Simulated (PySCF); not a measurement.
Work out the structure from these simulated measurements.

Formula: C8H18InN.

| Item | Value |
| --- | --- |
| 1H NMR | chemical shifts (computed TMS as zero) by class: 3.29 (3 H), 1.22 (9 H), 0.30 (6 H) ppm [GIAO PBE0/pcSseg-1 (def2-TZVP on In)] |
| NMR, other nuclei | isotropic shieldings of nuclei other than C and H, by class: 80 (1 N) ppm [GIAO PBE0/pcSseg-1 (def2-TZVP on In)] |
| 13C NMR | chemical shifts (computed TMS as zero) by class: 164.9 (1 C), 25.8 (1 C), 16.1 (3 C), 1.2 (3 C) ppm [GIAO PBE0/pcSseg-1 (def2-TZVP on In)] |
| UV, strongest line | among the 10 lowest singlet transitions: S7/S8 at 5.10 eV (243 nm, f = 0.078 summed over these states) [TDDFT B3LYP/def2-SVPD] |
| Dipole | 6.26 D [B3LYP/def2-SVPD] |
| Triplet | lowest triplet excitation (Tamm–Dancoff): 3.88 eV [TDA B3LYP/def2-SVPD] |
| UV, first state | lowest singlet excitation: 3.99 eV (311 nm, f = 0.000) [TDDFT B3LYP/def2-SVPD] |
| Rotational structure | rotational constants A, B, C: 0.751, 0.568, 0.566 GHz [PBE0-D3(BJ)/def2-SVP] |
| Polarisability | 150.3 au [B3LYP/def2-SVPD] |

Gas-phase values; electronic properties from PySCF, density fitting. Levels stand in brackets. One conformer (not necessarily the lowest) at the PBE0-D3(BJ)/def2-SVP geometry, without solvent, vibrations or thermal averaging. Atoms past krypton carry effective core potentials; spin–orbit coupling is left out. NMR values are class means; diastereotopic atoms form classes of their own.

Problem. Give a SMILES that accounts for the data.

Solution. 8 carbons fall into 4 classes; from least to most shielded: carbon bonded to In and N (164.9 ppm), carbon bonded to N and 3 H (25.8 ppm), carbon bonded to C and 3 H (16.1 ppm, 3 C), carbon bonded to C, In and 2 H (1.2 ppm, 3 C). Hydrogen classes from least to most shielded: 3 H on a carbon bonded to N and 3 H (3.29 ppm), 9 H on 3 like atoms (carbon bonded to C and 3 H) (1.22 ppm, a mean of values up to 0.7 ppm apart in this geometry), 6 H on 3 like atoms (carbon bonded to C, In and 2 H) (0.30 ppm, a mean of values up to 0.6 ppm apart in this geometry). The other shieldings belong to: 80 ppm, nitrogen bonded to 2 C. By its constants the optimised geometry is a nearly prolate symmetric top. Structure: In(CNMe)Et3 (`C[CH2][In](<-[C-]#[N+]C)([CH2]C)[CH2]C`). The assignments are read from this structure; whether some other isomer fits the data as well wasn't checked. NMR values of atoms bound to In lack the spin–orbit term that these neighbours bring.

Wall-clock times with 28 atoms in the input: PBE0/pcSseg-1 In:def2-TZVP NMR shielding, 75 s; TDDFT B3LYP/def2-SVPD, 2 min; PBE0-D3(BJ)/def2-SVP geometry optimisation, 6.2 min. They ran on 2 threads of Intel Xeon Platinum 8488C. This isn't a like-for-like benchmark. The hosts were shared with other jobs.
